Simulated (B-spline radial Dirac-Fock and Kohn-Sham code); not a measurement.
## Auger decay of the N6 hole in Bk²⁺

System: Bk²⁺, configuration 1s2 2s2 2p6 3s2 3p6 3d10 4s2 4p6 4d10 4f14 5s2 5p6 5d10 5f9 6s2 6p6, inside a Watson sphere of charge -2 and radius 1.8 Å (a model of the Madelung potential; inside it an electron's potential energy is raised by 16.0 eV).

The computed values come from an atomic code on a B-spline grid: independent-particle radiative and Coulomb Auger rates from relativistic LDA hole-state orbitals, with Dirac-Fock energies. Kinetic energies are configuration averages from the vacuum level; the two-hole energies are estimated from single-hole states.

```
transition  kinetic energy (eV)  width (meV)  share (%)
   N6-O2O5                39.20         17.2        2.9
   N6-O1O6                85.39         44.4        7.6
   N6-O3O4                105.6         39.0        6.7
   N6-O3O5                118.8         30.4        5.2
   N6-O2O6                162.8         43.7        7.5
   N6-O3O6                240.1         67.4       11.5
   N6-O4O6                356.3         60.8       10.4
   N6-O5O6                367.3         89.7       15.3
   N6-O6O6                488.9         28.5        4.9
   N6-O6O7                490.5         46.5        7.9
```

The listed channels hold 80 % of the non-radiative rate. Summed by principal shells, of 0.585 eV in all: NOO 89.8 %, NOP 10.1 %.
